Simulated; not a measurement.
Stepwise reaction of `COB(S)S` with hydrogen fluoride, as a gas-phase model of exchange steps in deposition or etching. ΔE in kJ/mol.

Calculated with an electronic-structure code (gas phase, PBE0-D4/def2-TZVP geometries, no zero-point term in ΔE). CCSD(T)/CBS is the MP2 limit (def2-TZVPP, def2-QZVPP) plus CCSD(T) − MP2 in def2-TZVPP, frozen cores. This one scheme is used for every species. Functionals use def2-TZVPP. B3LYP here is the variant with VWN-RPA as its local correlation; programs differ in this. One conformer a species, not always the lowest.

```tsv
step	reaction	PBE-D4	B3LYP-D4	ωB97M-V	CCSD(T)/CBS
1	`COB(S)S` + H–F → `COB(F)S` + H₂S	-63.7	-77.0	-77.7	-67.2
2	`COB(F)S` + H–F → `COB(F)F` + H₂S	-70.7	-83.6	-83.5	-77.0
```

(1) By hand: ΔE of the 2 steps together at CCSD(T)/CBS.

Results:

(1) (-67.2) + (-77.0) = -144.2 kJ/mol, or -72.1 kJ/mol a step.

In ΔE each step is lower than the one before. All are downhill at CCSD(T)/CBS. PBE-D4 differs from CCSD(T)/CBS by 3.5 to 6.3 kJ/mol a step. Isolated molecules leave out the surface, adducts and barriers. Largest T1 diagnostic: 0.013.

Wall-clock times of runs on species here (2 to 8 atoms): B97M-V/def2-TZVPP single point (3 runs), 0.45 to 10 s each; MP2/def2-QZVPP single point, 25 s. They ran on 2 threads (processor not recorded). The program was a development build.
